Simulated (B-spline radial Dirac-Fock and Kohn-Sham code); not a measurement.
Z = 101 (mendelevium), transition energy 1110 keV. Model: a Dirac-Hartree-Slater potential of the neutral atom with a Latter tail (no hole, which puts coefficients of high multipoles low close above an edge), finite nucleus with surface currents. Program: an atomic code on a B-spline grid. Subshells that would emit electrons below 1 keV are left out, and so is internal pair formation.

**Question.** A pure transition shows α(K) = 0.0494, L1/L2 = 6.32 and L1/L3 = 320. What is its multipolarity?
A. M3
B. E4
C. E2
D. M2
E. E3
F. E1
G. M1
H. M4

**Answer.** G. For comparison, α(K), L1/L2, L1/L3 are E1 0.00360, 6.47, 20.0; E2 0.0109, 1.94, 16.7; E3 0.0238, 1.14, 15.7; E4 0.0440, 0.838, 13.0; M2 0.103, 5.33, 90.1; M3 0.161, 4.13, 23.1; M4 0.246, 3.33, 9.59.

Values without a named source are computed, but for edge energies of neutral atoms, which are taken from tables.
